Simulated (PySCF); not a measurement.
H3NSi (SMILES N[SiH]), singlet, geometry from GFN2-xTB.

Here is a job for PySCF.
```python
from pyscf import gto, scf, cc

mol = gto.M(
    atom='''
Si   -0.25545520    0.38837916    0.50410811
H    -0.60209363    1.47144592   -0.46443587
N     0.41416313   -0.68604256   -0.64975825
H     0.49147272   -0.52045741   -1.64375077
H     0.78785188   -1.58599880   -0.40101920
''',
    basis='aug-cc-pvdz',
    verbose=4,
    max_memory=1800,
)

mf = scf.RHF(mol)
mf.kernel()

mycc = cc.CCSD(mf, frozen=6)
mycc.kernel()
print('E(CCSD) = %.10f' % mycc.e_tot)
```

Q: What SCF-reference Mulliken (on the basis functions themselves) charges in atom order does CCSD/aug-cc-pVDZ (PySCF) give?

A: Si1 0.59, H2 -0.10, N3 -0.51, H4 0.00, H5 0.03

Q: Give the total energy at the level CCSD/aug-cc-pVDZ.

A: -345.4225 Eh

Q: Estimate the SCF-reference HOMO energy that CCSD/aug-cc-pVDZ returns for this input.

A: -8.75 eV

Q: Estimate the number of basis functions that CCSD/aug-cc-pVDZ returns for this input.

A: 77

Q: Give the T1 diagnostic at the level CCSD/aug-cc-pVDZ.

A: 0.016
